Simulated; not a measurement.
A set of 12 reactions (redistribution), with CCSD(T)/CBS values in kJ/mol:

```
                                                                                     reaction      ΔE
       `N[SiH2]N[SiH](N)F` + `F[C@H]1C[Si@@H]1Cl` → `N[Si@H](F)N[Si@@H](N)Cl` + `FC1C[SiH2]1`   -23.5
                               `[SiH3][SiH2][GaH2]` + `OPS` → `OP[SiH2][SiH3]` + `[SH][GaH2]`   -59.0
                                    `BB1CC1` + `C[SiH2]C[AsH2]` → `[AsH2]CB1CC1` + `B[SiH2]C`    22.0
  `C[N](C)[AlH][Cl]` + `[OH][SnH]([F])[CH2]Cl` → `Cl[CH2][AlH][Cl]` + `C[N](C)[SnH]([OH])[F]`    65.8
`O[Si](O)(O)[O][Al]([F])[Cl]` + `C[Se][GaH2]` → `C[Se][Al]([F])[Cl]` + `O[Si](O)(O)[O][GaH2]`    58.6
               `[NH2][GaH][BH][SiH3]` + `[Cl][GeH3]` → `[SiH3][BH][GaH2]` + `[NH2][GeH2][Cl]`    36.2
                                    `N[SiH]` + `CS[Si](F)(Cl)Cl` → `CS[Si]N` + `F[SiH](Cl)Cl`   -44.1
                  `C[B](C)[GeH3]` + `[NH2][GeH]([F])[Cl]` → `[F][GeH]([Cl])[GeH3]` + `CB(C)N`  -144.5
             `[SiH3]/C=C/Cl` + `O/[C]([AlH2])=C\Cl` → `O/C([SiH3])=C\Cl` + `[AlH2]/[CH]=C/Cl`    -0.3
                        `[SiH3]CC[SiH3]` + `BrC1B[SiH2]1` → `[SiH3]C1B[SiH2]1` + `[SiH3]CCBr`   -43.4
                       `CO[SiH2][SiH2]O` + `C[S][Sn][OH]` → `O[SiH2][SiH2]O` + `C[O][Sn][S]C`     8.8
                 `CB(O)[SeH]` + `[CH3][GeH]([F])[CH]=O` → `CB(O)C=O` + `[CH3][GeH]([F])[SeH]`   -32.9
```

Computed with an electronic-structure code on PBE0-D4/def2-TZVP structures; ΔE is electronic, products minus reactants. CCSD(T)/CBS is the MP2 limit (def2-TZVPP, def2-QZVPP) plus CCSD(T) − MP2 in def2-TZVPP, frozen cores. This one scheme is used for every species. Double bonds are as drawn, so ΔE can hold a change between cis and trans. Functionals use def2-TZVPP. B3LYP here is the variant with VWN-RPA as its local correlation; programs differ in this. Elements past krypton have def2 core potentials. For As, Br, Ga, Ge, Se, Sn outer-core shells are correlated without core-valence functions, which leaves a few kJ/mol of doubt a bond. Scalar relativity is left out up to krypton. Each species was taken in one conformer, which may not be the lowest. Close contacts that the SMILES don't draw, and that count in the energies: Al···Cl 2.46 Å in `Cl[CH2][AlH][Cl]`; Ga···O 2.20 Å in `O[Si](O)(O)[O][GaH2]`.

Q: Give the mean, mean absolute and largest difference (level minus CCSD(T)/CBS, kJ/mol) for: r2SCAN-D4, PBE0-D4, ωB97M-V, B2PLYP, PBE, PBE0, B3LYP, SCS-MP2/def2-TZVPP, CCSD/def2-TZVPP, CCSD(T)/def2-TZVPP, MP2/def2-QZVPP, SCS-MP2/def2-QZVPP, HF/CBS(def2), MP2/CBS(def2). (An estimate is asked.)

A: The calculation gave: 
```
             level  mean  mean absolute  largest
         r2SCAN-D4  -0.1            2.9      8.9
           PBE0-D4  -0.4            2.5     -8.3
           ωB97M-V  -0.8            2.5     -7.0
            B2PLYP   0.8            3.4     -8.2
               PBE   1.3            5.6     13.1
              PBE0  -0.2            3.2     -9.5
             B3LYP   1.7            6.0    -14.2
SCS-MP2/def2-TZVPP   0.1            2.1      4.8
   CCSD/def2-TZVPP   0.1            2.0      4.5
CCSD(T)/def2-TZVPP   0.0            1.9     -3.2
    MP2/def2-QZVPP  -0.2            1.1      2.6
SCS-MP2/def2-QZVPP   0.2            1.1      3.3
      HF/CBS(def2)  -0.9            7.0     22.1
     MP2/CBS(def2)  -0.2            1.0     -2.6
```

The largest T1 diagnostic in the set is 0.016, for `C[O][Sn][S]C` (customary mark 0.02).

CCSD(T)/CBS is a level of theory with its own doubt, and the functionals carry their triple-zeta basis error, so these figures describe this set and don't rank the functionals.

Wall-clock times of runs on species here (5 to 14 atoms): PBE0-D4/def2-TZVPP single point (48 runs), 0.96 to 15 s each on 2 to 4 threads, plus one NVIDIA H100 GPU for 6 of the runs; B97M-V/def2-TZVPP single point (36 runs), 2.2 to 24 s each on 2 to 4 threads, plus one NVIDIA H100 GPU for one of the runs; wB97M-V/def2-TZVPP single point (48 runs), 2.8 to 38 s each on 2 to 4 threads, plus one NVIDIA H100 GPU for 6 of the runs; PBE0-D4/def2-TZVP relaxation (48 runs), 4.6 s to 2 min each on 2 to 4 threads, plus one NVIDIA H100 GPU for 8 of the runs; CCSD(T)/def2-QZVPP single point, 30 s on 2 threads; PBE0-D4/def2-TZVP vibrational analysis (35 runs), 14 s to 5.2 min each on 2 to 4 threads, plus one NVIDIA H100 GPU for 2 of the runs. They ran on various AMD EPYC, Arm Neoverse and Intel Xeon processors (where recorded). Some hosts and some GPUs were shared with other jobs. The program was a development build.
